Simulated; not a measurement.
All-electron atom: Dy in [Xe] 4f10 6s2. Method: scalar-relativistic Kohn-Sham, RPBE, spin-polarised, spherical densities, point nucleus; open shells are filled with parallel spins first (spin-orbit coupling, left out, can overturn this in heavy ions); computed with a radial shooting solver on a logarithmic mesh with Libxc functionals.

Radial electron density D(r) = 4 pi r^2 rho(r):

| r (bohr) | D(r) (e/bohr) | spin D(r) |
|---|---|---|
| 0.003076 | 25.54 | 0.0000870 |
| 0.003609 | 31.49 | 0.000106 |
| 0.004202 | 37.98 | 0.000127 |
| 0.004931 | 45.64 | 0.000150 |
| 0.00574 | 53.52 | 0.000172 |
| 0.006683 | 61.69 | 0.000193 |
| 0.007842 | 70.12 | 0.000212 |
| 0.00913 | 77.38 | 0.000224 |
| 0.01071 | 83.52 | 0.000229 |
| 0.01247 | 87.27 | 0.000224 |
| 0.01464 | 88.55 | 0.000209 |
| 0.01704 | 87.25 | 0.000191 |
| 0.02 | 83.94 | 0.000173 |
| 0.02328 | 80.35 | 0.000167 |
| 0.02732 | 78.23 | 0.000170 |
| 0.0318 | 79.77 | 0.000164 |
| 0.03732 | 86.35 | 0.0000871 |
| 0.04345 | 96.60 | -0.000153 |
| 0.05058 | 108.0 | -0.000651 |
| 0.05936 | 116.5 | -0.00138 |
| 0.0691 | 117.4 | -0.00165 |
| 0.08109 | 109.8 | 0.000672 |
| 0.0944 | 98.52 | 0.0101 |
| 0.1108 | 89.80 | 0.0381 |
| 0.129 | 90.10 | 0.0992 |
| 0.1513 | 98.20 | 0.230 |
| 0.1762 | 104.7 | 0.456 |
| 0.2068 | 99.84 | 0.850 |
| 0.2407 | 82.30 | 1.41 |
| 0.2802 | 60.85 | 2.16 |
| 0.3288 | 47.13 | 3.09 |
| 0.3828 | 47.08 | 3.98 |
| 0.4492 | 53.24 | 4.68 |
| 0.523 | 54.42 | 4.96 |
| 0.6137 | 46.50 | 4.78 |
| 0.7145 | 34.41 | 4.25 |
| 0.8384 | 23.33 | 3.47 |
| 0.9761 | 16.93 | 2.66 |
| 1.145 | 13.28 | 1.84 |
| 1.333 | 10.66 | 1.18 |
| 1.565 | 7.755 | 0.651 |
| 1.822 | 5.059 | 0.325 |
| 2.121 | 2.961 | 0.145 |
| 2.489 | 1.634 | 0.0585 |
| 2.897 | 1.039 | 0.0246 |
| 3.4 | 0.7790 | 0.00773 |
| 3.958 | 0.6311 | -0.00195 |
| 4.645 | 0.4595 | -0.00714 |
| 5.407 | 0.2875 | -0.00740 |
| 6.346 | 0.1461 | -0.00513 |
| 7.387 | 0.06496 | -0.00295 |
| 8.669 | 0.02192 | -0.00136 |
| 10.09 | 0.005872 | -0.000468 |
| 11.84 | 0.001061 | -0.000107 |
| 13.79 | 0.0001501 | -0.0000189 |

D(r) has 4 maxima, at r = 0.0145, 0.0653, 0.182, 0.494 bohr, and minima at 0.0280, 0.119, 0.353 bohr, inside which lie 1.94, 11.15, 29.44 electrons.

The calculation behind this took 0.48 s of wall time on one thread (processor not recorded).
